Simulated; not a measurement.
Consider the substitution at a C–N bond: `BN(C)C` + `O[Si](O)(Cl)Cl` → `CO[Si](O)(Cl)Cl` + `BNC`.

Isolated molecules relaxed with PBE0-D4/def2-TZVP; ΔE leaves out vibrations. CBS: MP2 limit from def2 TZ/QZ plus the TZ coupled-cluster correction, frozen cores. DFT in def2-TZVPP. One conformer a species, not always the lowest.

```
          level  ΔE (kcal/mol)  difference from CCSD(T)/CBS
        PBE0-D4            6.8                         -0.5
        ωB97X-V            6.0                         -1.3
        ωB97M-V            6.4                         -0.9
         B2PLYP            6.4                         -0.9
            PBE            6.8                         -0.5
         r2SCAN            6.8                         -0.5
  HF/def2-TZVPP            4.2                         -3.1
 MP2/def2-TZVPP            8.1                          0.8
CCSD/def2-TZVPP            6.9                         -0.4
 CCSD/CBS(def2)            7.0                         -0.3
    CCSD(T)/CBS            7.3                            0
```

Largest T1 diagnostic among the species: 0.012.

In def2-TZVPP, CCSD(T) changes the Hartree–Fock value by +3.0 kcal/mol (the triples alone add +0.3 kcal/mol) and MP2 changes it by +4.0 kcal/mol.

CCSD(T)/CBS has its own doubt, a few kJ/mol and more with outer-core shells, so smaller differences from it don't rank the levels.

Wall times of runs on species here (7 to 12 atoms): PBE0-D4/def2-TZVPP single point (4 runs), 0.85 to 6 s each on 2 to 4 threads, plus one NVIDIA H100 GPU for one of the runs; PBE0-D4/def2-TZVP vibrational analysis (3 runs), 28 s to 5 min each on 2 to 4 threads. They ran on AMD EPYC 7R13 or Arm Neoverse V2 (where recorded). Some hosts and some GPUs were shared with other jobs. The program was a development build.
